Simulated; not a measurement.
Reactions of C2H8Al2, SMILES `C[CH2][AlH][AlH2]`.

Isolated molecules relaxed with PBE0-D4/def2-TZVP; ΔE leaves out vibrations. CBS: MP2 limit from def2 TZ/QZ plus the TZ coupled-cluster correction, frozen cores. This one scheme is used for every species, atoms too. No spin–orbit coupling; open shells (•) take unrestricted orbitals. Spin–orbit coupling would lower the free atoms: a little for Al, C. For Br, Se outer-core shells are correlated without core-valence functions, so the limit isn't a true one: a few kJ/mol of doubt a bond, and 10 to 20 or more in all where bonds break to atoms. Scalar relativity is left out up to krypton. One conformer a species, not always the lowest.

| reaction | CCSD(T)/CBS(def2) (kJ/mol) |
| --- | --- |
| `C[CH2][AlH][AlH2]` + H₂O → `[OH][AlH][AlH2]` + `CC` | -156 |
| `C[CH2][AlH][AlH2]` → 2 Al• + 2 C• + 8 H• | 3812 |
| `C[CH2][AlH][AlH2]` + `CC[SiH3]` → `C[CH]([SiH3])[AlH][AlH2]` + `CC` | ? |
| `C[CH2][AlH][AlH2]` + NH₃ → `[NH2][AlH][AlH2]` + `CC` | ? |
| `C[CH2][AlH][AlH2]` + `C=N` → `C=[N][AlH][CH2]C` + `[AlH3]` | -76 |
| `C[CH2][AlH][AlH2]` + H₂S → `C[CH2][AlH][SH]` + `[AlH3]` | -124 |
| `C[CH2][AlH][AlH2]` + H₂Se → `C[CH2][AlH][SeH]` + `[AlH3]` | -133 |
| `C[CH2][AlH][AlH2]` + `NCF` → `FC[NH][AlH2]` + `C[CH2][AlH2]` | -91 |
| `C[CH2][AlH][AlH2]` + `N=C=O` → `O=C=[N][AlH2]` + `C[CH2][AlH2]` | ? |
| `C[CH2][AlH][AlH2]` + HBr → `C[CH2][AlH][Br]` + `[AlH3]` | -174 |

(1) Fill in the missing values. (Estimate.)

Largest T1 diagnostic: 0.018, for Al•.

Results:

(1) The program gave: `C[CH2][AlH][AlH2]` + `CC[SiH3]` → `C[CH]([SiH3])[AlH][AlH2]` + `CC`: -18.4 kJ/mol; `C[CH2][AlH][AlH2]` + NH₃ → `[NH2][AlH][AlH2]` + `CC`: -114.8 kJ/mol; `C[CH2][AlH][AlH2]` + `N=C=O` → `O=C=[N][AlH2]` + `C[CH2][AlH2]`: -147.6 kJ/mol.

Wall times of runs on species here (2 to 15 atoms): PBE0-D4/def2-TZVP relaxation (22 runs), 0.6 s to 2.4 min each; PBE0-D4/def2-TZVP vibrational analysis (21 runs), 0.8 s to 6.4 min each. They ran on 2 to 4 threads of various AMD EPYC and Arm Neoverse processors (where recorded). Some hosts were shared with other jobs. The program was a development build.
